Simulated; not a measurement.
Harmonic frequencies (cm⁻¹) at PBE0-D4/def2-TZVP from the program: 92, 163, 187, 474, 498, 576, 592, 684, 712, 1052, 1103, 1414, 1988, 3127, 3211.

Each molecule was computed in one conformer, which needn't be the lowest.

Q: Which molecule is it?
A. `C#COC=N`
B. `Cl[CH2][AlH][Cl]`
C. `N=CO`
D. `[CH3][Al]([Cl])[Cl]`

A: B.

Wall-clock times of runs on species here: PBE0-D4/def2-TZVP vibrational analysis (4 runs), 23 s to 1.9 min each. They ran on 2 to 4 threads of Arm Neoverse V1 or Arm Neoverse V2. Shared hosts; development build.
